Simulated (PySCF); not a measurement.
Some computed properties have been withheld. Give your best values.

(Me2In-mu-TeMe)2, C6H18In2Te2.
Structure used (PBE0-D3(BJ)/def2-SVP), in Å, numbered top down from 1:
```xyz
28
C6H18In2Te2 angstrom
In     0.861   -1.341   -1.052
C      0.573   -3.480   -0.863
C      1.985   -0.122   -2.448
Te    -1.799   -0.128   -0.995
C     -1.419    1.347   -2.537
In    -0.582    1.380    1.192
C     -1.856    1.132    2.926
C      0.279    3.124    0.236
Te     1.636   -0.459    1.611
C      0.425   -1.942    2.628
H      1.532   -3.974   -0.651
H      0.158   -3.891   -1.795
H     -0.126   -3.697   -0.043
H      1.546   -0.185   -3.455
H      1.985    0.929   -2.127
H      3.026   -0.474   -2.496
H     -0.426    1.787   -2.397
H     -2.192    2.122   -2.465
H     -1.479    0.847   -3.511
H     -2.799    1.681    2.784
H     -1.354    1.516    3.826
H     -2.091    0.069    3.078
H     -0.510    3.742   -0.218
H      0.817    3.731    0.979
H      0.988    2.822   -0.549
H      0.273   -1.612    3.662
H      0.963   -2.898    2.609
H     -0.543   -2.047    2.122
```

```csv
property,level,value
"rotational constants A, B, C",PBE0-D3(BJ)/def2-SVP,"0.294, 0.276, 0.184 GHz"
dipole moment,CAM-B3LYP/def2-SVPD,0.39 D
HOMO energy,CAM-B3LYP/def2-SVPD,?
LUMO energy,CAM-B3LYP/def2-SVPD,-0.11 eV
lowest singlet excitation,TDDFT CAM-B3LYP/def2-SVPD,"4.54 eV (273 nm, f = 0.002)"
strongest line among the 10 lowest singlet transitions,TDDFT CAM-B3LYP/def2-SVPD,"S8/S9 at 5.42 eV (229 nm, f = 0.245 summed over these states)"
lowest triplet excitation (Tamm–Dancoff),TDA CAM-B3LYP/def2-SVPD,4.15 eV
static isotropic polarisability,CAM-B3LYP/def2-SVPD,240.8 au
13C chemical shifts (computed TMS as zero) by class,"GIAO B3LYP/pcSseg-1 (def2-TZVP on In, def2-TZVP on Te)",?
1H chemical shifts (computed TMS as zero) by class,"GIAO B3LYP/pcSseg-1 (def2-TZVP on In, def2-TZVP on Te)",?
```

Gas-phase values; electronic properties from PySCF, density fitting. The structure is a single PBE0-D3(BJ)/def2-SVP conformer in the gas phase; no vibrational or solvent corrections. Atoms past krypton carry effective core potentials; spin–orbit coupling is left out. Atoms bound to In and Te lack the heavy atom's spin–orbit term in their shielding, so their NMR values are less reliable. NMR classes are plain means over equivalent atoms (diastereotopic ones count apart unless rotation or inversion swaps them), as if these changed places fast; in this geometry the members of some classes differ.

(1) Give the HOMO energy.

(2) The 13C chemical shifts (computed TMS as zero) by class?

(3) What are the 1H chemical shifts (computed TMS as zero) by class?

Results:

(1) -7.45 eV.

(2) -2.6 (C5/C10), -5.6 (C2/C3/C7/C8) ppm.

(3) 1.42 (H17/H18/H19/H26/H27/H28), 0.20 (H11/H12/H13/H14/H15/H16/H20/H21/H22/H23/H24/H25) ppm.

With B = h/(8π²I), that is 505.379 GHz u Å² over I, the principal moments of inertia are 1718.8, 1830.4 and 2753.8 u Å² (most abundant isotopes). No computed singlet falls in the visible range (750 to 380 nm, 1.65 to 3.26 eV); S1 lies 1.28 eV above its blue end. The dipole equals about 1.3 × 10⁻³⁰ C·m (1 D = 3.33564 × 10⁻³⁰ C·m). The polarisability is 35.68 Å³ as a volume (1 au = 0.148185 Å³).

For the TDDFT job (CAM-B3LYP/def2-SVPD), hardware: Intel Xeon Platinum 8259CL at 2.50 GHz, 2 threads, shared host with 96 logical CPUs at a one-minute load of 63.
